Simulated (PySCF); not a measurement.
Computed with core-valence-separated Tamm–Dancoff BHandHLYP/aug-pcX-1 (pcseg-1 on H, def2-SVPD on Si) in PySCF, non-relativistic, gas phase, PBE0-D3(BJ)/def2-SVP geometry. Absolute energies from this functional tend to lie a few eV below measured edges; no shift was applied.

Main lines of an unknown, eV (oscillator strength): C K: 285.9 (0.062), 286.8 (0.047), 287.1 (0.013), 287.2 (0.024), 287.5 (0.012); O K: 533.2 (0.012), 533.6 (0.008), 533.7 (0.011), 533.8 (0.010), 534.0 (0.011). Listed: the first five lines at most of each edge with a tenth or more of its strongest line's intensity; roots within 0.03 eV on the same or equivalent atoms are summed. Only the lowest roots were sought, and the top ones are left out.

Task: Which candidate gives them?
A. `CO[SiH](OC)C`
B. `CC(C)O[SiH2]O`
C. `[Si@@H](O)(C)OCC`
D. `CC[C@H]([SiH3])[SiH2]O[SiH3]`

Result: A. 

- `CO[SiH](C)OC`: C K: 285.9 (0.062), 286.8 (0.047), 287.1 (0.013), 287.2 (0.024), 287.5 (0.012); O K: 533.2 (0.012), 533.6 (0.008), 533.7 (0.011), 533.8 (0.010), 534.0 (0.011). First C line listed at 285.9 eV, hole on the Si-methyl carbon; first O line listed at 533.2 eV, hole on the silyl ether oxygen.
- `CC(C)O[SiH2]O`: C K: 285.3 (0.011), 285.4 (0.012), 286.0 (0.057), 286.1 (0.024), 286.1 (0.024); O K: 531.9 (0.017), 533.0 (0.007), 533.3 (0.012), 533.8 (0.017), 533.9 (0.009). First C line listed at 285.3 eV, hole on the methyl carbon; first O line listed at 531.9 eV, hole on the silanol oxygen.
- `CCO[Si@@H](C)O`: C K: 285.1 (0.005), 285.4 (0.010), 285.8 (0.028), 285.9 (0.031), 286.0 (0.025); O K: 531.9 (0.018), 533.5 (0.019), 533.8 (0.006), 534.0 (0.018), 534.1 (0.006). First C line listed at 285.1 eV, hole on the Si-methyl carbon; first O line listed at 531.9 eV, hole on the silanol oxygen.
- `CC[C@H]([SiH3])[SiH2]O[SiH3]`: C K: 285.1 (0.016), 285.3 (0.008), 285.7 (0.011), 285.8 (0.029), 286.1 (0.028); O K: 533.6 (0.017), 533.8 (0.016), 533.9 (0.018), 534.1 (0.005). First C line listed at 285.1 eV, hole on the sp3 carbon bound to silicon; first O line listed at 533.6 eV, hole on the siloxane oxygen.

One conformer each; other structures than these candidates weren't tested.

The values belong to the conformer `[CH3:1][O:2][SiH:3]([CH3:4])[O:5][CH3:6]`: C1–O2–Si3–C4 -179°, O2–Si3–O5–C6 64°.

Cost: 4 timed runs behind this (inputs of 16 to 21 atoms) needed 20 to 36 s of wall time each, on one thread of Arm Neoverse V1 (where recorded). Some hosts were shared with other jobs.
